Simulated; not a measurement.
A set of 12 reactions (ligand exchange), with CCSD(T)/CBS values in kJ/mol:

```
                                                                                       reaction      ΔE
                                                     `S=C[SiH2]Br` + HCl → `Cl[SiH2]Br` + `C=S`   -92.0
        `[SiH3][SiH]1BO1` + `[CH3][In]([NH2])[OH]` → `[CH3][In]([NH2])[O][SiH3]` + `B1O[SiH2]1`  -107.3
                                `[CH3][AlH][SiH2][SeH]` + HBr → `[SeH][SiH2]Br` + `[CH3][AlH2]`   -85.4
                       `[F][GeH2][SiH2]Cl` + `[NH2][GeH3]` → `Cl[SiH2][NH][GeH3]` + `[F][GeH3]`   -71.9
`[CH3][AlH][N]([SiH3])[SiH3]` + `O[SiH2][SiH3]` → `[CH3][AlH][O][SiH2][SiH3]` + `[SiH3]N[SiH3]`   -58.0
                                       `[CH3][GeH2][O]C=O` + H₂Se → `[CH3][GeH2][SeH]` + `O=CO`   -17.6
                                           `O[CH2][GeH3]` + `BNC=C` → `B[N]([GeH3])C=C` + CH₃OH   -27.3
                     `CS[Si]O[SiH3]` + `[CH2]1[NH][AlH]1` → `[SiH3][N]1[CH2][AlH]1` + `CS[Si]O`    21.2
                                     `[F][Al]([SiH3])[SH]` + `BS` → `BS[SiH3]` + `[F][AlH][SH]`   -39.3
                       `C[SiH2][Si](F)(F)F` + `N[SiH](O)O` → `C[SiH2]N[SiH](O)O` + `F[SiH](F)F`   -69.2
                   `N[SiH]([SiH3])[SnH3]` + `OC[SiH2]Cl` → `[SiH3]OC[SiH2]Cl` + `N[SiH2][SnH3]`   -83.5
                              `[CH3][Al]([Cl])[GaH2]` + `PS` → `S[PH][GaH2]` + `[CH3][AlH][Cl]`   -40.2
```

Isolated molecules relaxed with PBE0-D4/def2-TZVP; ΔE leaves out vibrations. CBS: MP2 limit from def2 TZ/QZ plus the TZ coupled-cluster correction, frozen cores. This one scheme is used for every species. DFT in def2-TZVPP. B3LYP here is the variant with VWN-RPA as its local correlation; programs differ in this. def2 core potentials past Kr. For Br, Ga, Ge, In, Se, Sn outer-core shells are correlated without core-valence functions, which leaves a few kJ/mol of doubt a bond. Scalar relativity is left out up to krypton. One conformer a species, not always the lowest. Close contacts that the SMILES don't draw, and that count in the energies: Ga···S 2.53 Å in `S[PH][GaH2]`.

Problem. Give the mean, mean absolute and largest difference (level minus CCSD(T)/CBS, kJ/mol) for: PBE-D4, PBE0-D4, B3LYP-D4, ωB97X-V, ωB97M-V, PBE, r2SCAN, PBE0, B3LYP, HF/def2-TZVPP, CCSD(T)/def2-TZVPP, HF/def2-QZVPP, MP2/def2-QZVPP, SCS-MP2/def2-QZVPP. (Estimate.)

Solution. Computed: 
```csv
level,mean,mean absolute,largest
PBE-D4,11.9,13.9,29.6
PBE0-D4,7.5,9.5,19.0
B3LYP-D4,2.8,3.7,8.8
ωB97X-V,2.1,3.2,7.5
ωB97M-V,-0.7,2.5,6.1
PBE,12.3,14.6,30.5
r2SCAN,3.4,4.8,9.5
PBE0,7.7,10.3,19.4
B3LYP,3.4,6.8,14.9
HF/def2-TZVPP,-7.9,14.9,-32.1
CCSD(T)/def2-TZVPP,0.9,2.1,6.1
HF/def2-QZVPP,-8.5,16.0,-34.2
MP2/def2-QZVPP,-6.0,6.1,-10.3
SCS-MP2/def2-QZVPP,-5.7,6.3,-14.2
```

The largest T1 diagnostic in the set is 0.017, for `B1O[SiH2]1` (customary mark 0.02).

CCSD(T)/CBS is a level of theory with its own doubt, and the functionals carry their triple-zeta basis error, so these figures describe this set and don't rank the functionals.

Wall-clock times of runs on species here (2 to 15 atoms): PBE-D4/def2-TZVPP single point (48 runs), 0.25 to 14 s each on 2 to 4 threads, plus one NVIDIA H100 GPU for 4 of the runs; B3LYP-D4/def2-TZVPP single point (48 runs), 0.25 to 11 s each on 2 to 4 threads, plus one NVIDIA H100 GPU for 4 of the runs; wB97X-V/def2-TZVPP single point (48 runs), 0.6 to 15 s each on 2 to 4 threads, plus one NVIDIA H100 GPU for 4 of the runs; MP2/def2-QZVPP single point (34 runs), 3.4 to 41 s each on 2 to 4 threads, plus one NVIDIA H100 GPU for 4 of the runs; PBE0-D4/def2-TZVP relaxation (48 runs), 0.65 s to 3.3 min each on 2 to 4 threads, plus one NVIDIA H100 GPU for 5 of the runs; PBE0-D4/def2-TZVP vibrational analysis (42 runs), 1.5 s to 4.8 min each on 2 to 4 threads, plus one NVIDIA H100 GPU for 2 of the runs. They ran on various AMD EPYC, Arm Neoverse and Intel Xeon processors (where recorded). Some hosts and some GPUs were shared, and the program was a development build.
